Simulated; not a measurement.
## Abstraction of F: C3H5F + C2H7Si → C3H5 + C2H7FSi

Gas-phase species: C3H5F (allyl fluoride) `C=CCF`, singlet; C2H7Si `CC[SiH2]`, doublet; C3H5 `[CH2]C=C`, doublet; C2H7FSi `CC[SiH2]F`, singlet. A radical takes F: the energy is the difference in strength between the C–F bond broken and the Si–F bond made.

Shapes, held fixed at every level: PBE0-D4/def2-TZVP. Flexible molecules stand in one conformer, not always the lowest. Programs: an electronic-structure code. Electronic energies: no zero-point or thermal term.

```csv
level,kind,ΔE (kJ/mol),core time (sum over the molecules)
HF/def2-TZVPP,Hartree–Fock,-268.3,–
PBE-D4/def2-TZVPP,GGA,-213.2,27 s
r2SCAN-D4/def2-TZVPP,meta-GGA,-240.5,53 s
PBE0-D4/def2-TZVPP,global hybrid,-222.4,32 s
wB97M-V/def2-TZVPP,range-separated hybrid,-234.7,1.9 min
wB97X-V/def2-TZVPP,range-separated hybrid,-231.1,80 s
B2PLYP/def2-TZVPP,double hybrid,-234.3,52 s
```

B2PLYP/def2-TZVPP gives ΔE = -234.3 kJ/mol; the levels span -268.3 to -213.2. The median of the levels is -234.3. No measured value is set beside it here. Spin contamination: C3H5 (⟨S²⟩ up to 0.95). Open shells run unrestricted. Core time is wall time times threads, on shared x86 and Arm servers, and rough.

Timing: 32 timed runs behind this (inputs of 8 to 11 atoms) took 1.5 s to 1.7 min of wall time each (median 6.3 s), on 1 to 2 threads of AMD EPYC 7R13 or AMD EPYC 9R45 (Zen 5), where recorded, plus one NVIDIA H100 GPU for 2 of the runs. Some hosts and some GPUs were shared, and the program was a development build.
